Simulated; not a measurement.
GeHMe2(NHMe) (C3H11GeN), relaxed as a singlet with RKS PBE0-D4/def2-SVP, starting from the GFN2-xTB geometry. Force threshold 0.02 eV/Å.

Start:

```csv
atom,x (Å),y (Å),z (Å)
C1,-0.399,-2.076,-0.947
C2,1.524,0.590,-1.108
C3,-0.871,1.498,1.632
Ge4,0.356,-0.544,0.041
N5,-1.067,0.342,0.777
H6,1.144,-0.989,1.255
H7,0.389,-2.738,-1.292
H8,-0.958,-1.738,-1.816
H9,-1.070,-2.646,-0.312
H10,2.397,0.036,-1.439
H11,1.866,1.467,-0.566
H12,0.981,0.924,-1.989
H13,-1.843,0.497,0.148
H14,-1.771,1.679,2.224
H15,-0.048,1.283,2.311
H16,-0.630,2.415,1.081
```

(1) Estimate the energy that the relaxation releases and the steps that it takes.

(2) Does the start keep its bonding?

(3) Predict the relaxed structure.

Answers

(1) 7.2 kJ/mol, in 5 steps; 13 s on 4 threads of Arm Neoverse V1 on a shared host. No frequencies were taken in this run, so the end may be a saddle point.

(2) By distances, no bond broke or formed. The bond that changes most is C2–Ge4, from 1.99 to 1.96 Å (atoms count from 1).

(3) 
Cartesian coordinates in Å:
```
C -0.373 -2.053 -0.948
C 1.487 0.559 -1.105
C -0.875 1.500 1.623
Ge 0.359 -0.550 0.053
N -1.073 0.357 0.766
H 1.197 -1.022 1.264
H 0.435 -2.696 -1.328
H -0.957 -1.695 -1.809
H -1.030 -2.657 -0.306
H 2.363 -0.010 -1.452
H 1.847 1.447 -0.564
H 0.922 0.897 -1.987
H -1.852 0.479 0.126
H -1.795 1.740 2.183
H -0.102 1.273 2.376
H -0.555 2.431 1.108
```
Bond lengths: 2 × C–Ge 1.95 to 1.96 Å; 1 × C–N 1.44 Å; 1 × Ge–N 1.84 Å; 9 × C–H 1.10 to 1.11 Å; 1 × H–N 1.02 Å; 1 × Ge–H 1.55 Å.
